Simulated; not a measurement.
Species: the nobelium ion No+. Configuration: [Rn] 5f12 7s1 7p2 (not the ground configuration). Calculated with a radial shooting solver on a logarithmic mesh with Libxc functionals: Dirac Kohn-Sham, BLYP, spin-unpolarised, spherical densities, point nucleus; open shells fill j = l - 1/2 first.

Normalised radial functions P(r) = r R(r) (large component), r in bohr:

r,6s1/2
0.001307,0.1140
0.001799,0.1313
0.002498,0.1469
0.003468,0.1565
0.004775,0.1540
0.006629,0.1314
0.009129,0.0813
0.01267,-0.0030
0.01759,-0.1110
0.02423,-0.2043
0.03363,-0.2214
0.04632,-0.0977
0.0643,0.1506
0.08925,0.3196
0.1229,0.1465
0.1706,-0.2982
0.235,-0.3968
0.3262,0.1845
0.4528,0.6286
0.6236,0.0640
0.8657,-0.8853
1.192,-1.0873
1.655,-0.6266
2.297,-0.1894
3.164,-0.0295
4.392,-0.0018
6.048,0.0000
8.396,0.0000
11.65,0.0000

6s1/2: eigenvalue -84.088 eV, 5 radial nodes at r = 0.0125, 0.0532, 0.138, 0.300, 0.637 bohr, <r> = 1.18 bohr, 90 % of the charge inside 1.68 bohr.

Time and hardware: the run behind this took 0.18 s (wall time) on one thread (processor not recorded).
